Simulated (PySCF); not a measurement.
**Correlation energy of Es(3+) (einsteinium, charge +3)**

[Rn] 5f10, one real determinant. Computed with PySCF 2.14 in cc-pVDZ-X2C, with scalar relativity by spin-free X2C-1e. Frozen: [Xe] 4f14 5d10; 18 electrons correlated.

```tsv
level	correlation energy (mhartree)
CCSD	-563.81
(T)	-13.43
CCSD(T)	-577.24
```

Diagnostics: T1 = 0.0055, D1 = 0.0101, largest double amplitude 0.105.

Problem. Is a single reference adequate?

Solution. Mostly. T1 lies below 0.03, but a double amplitude of this size points to a near-degeneracy that CCSD handles and MP2 describes poorly.

The reference is one real determinant that mixes LS terms of this configuration.
